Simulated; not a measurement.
Family: bare boron clusters. Gas-phase values, no solvent. Each species was relaxed from one start; no search for lower structures was made at this level. Multiplicities of some members were assumed. Strings in code marks are SMILES.

A: B36 (hexagon with a central hole)
B: B24 double ring
C: B12 (quasi-planar)

Put the candidates in order of LUMO, lowest first, for CAM-B3LYP-D3(BJ)/def2-SVPD // PBE0-D3(BJ)/def2-SVP.

B (-3.27 eV), A (-3.04 eV), C (-2.45 eV)
